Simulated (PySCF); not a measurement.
AsFGaH5, neutral, multiplicity 1.

```xyz
8

Ga     0.3513    -1.2795     0.0000
H      0.9754    -1.5168     1.4180
H      0.9754    -1.5168    -1.4180
F     -1.4406    -1.2633     0.0000
As     0.0258     1.4423     0.0000
H     -0.8569     1.9250     1.1322
H     -0.8569     1.9250    -1.1322
H      0.9867     2.6202     0.0000
```
Charge 0, spin multiplicity 1.

Coordinates come from a B3LYP-D3(BJ)/def2-SVP optimisation. The structure was generated by enumeration; whether it is a known compound was not checked.

Method: PBE/pcSseg-1 run with PySCF. Non-relativistic, no solvent.

Give the absolute GIAO shielding of each atom: isotropic value and principal components (ppm). (Estimate from the structure and the level; the computed values follow.)


```json
[
 {"atom": "Ga1", "σ(iso)": "1414.6", "σ11": "1215.4", "σ22": "1427.3", "σ33": "1601.0", "span": "385.6"},
 {"atom": "H2", "σ(iso)": "25.7", "σ11": "19.6", "σ22": "21.3", "σ33": "36.3", "span": "16.7"},
 {"atom": "H3", "σ(iso)": "25.7", "σ11": "19.6", "σ22": "21.3", "σ33": "36.3", "span": "16.7"},
 {"atom": "F4", "σ(iso)": "339.4", "σ11": "266.3", "σ22": "310.8", "σ33": "441.0", "span": "174.7"},
 {"atom": "As5", "σ(iso)": "1750.8", "σ11": "1719.2", "σ22": "1763.3", "σ33": "1769.8", "span": "50.6"},
 {"atom": "H6", "σ(iso)": "27.7", "σ11": "21.5", "σ22": "22.3", "σ33": "39.4", "span": "17.9"},
 {"atom": "H7", "σ(iso)": "27.7", "σ11": "21.5", "σ22": "22.3", "σ33": "39.4", "span": "17.9"},
 {"atom": "H8", "σ(iso)": "27.6", "σ11": "21.0", "σ22": "21.4", "σ33": "40.5", "span": "19.5"}
]
```
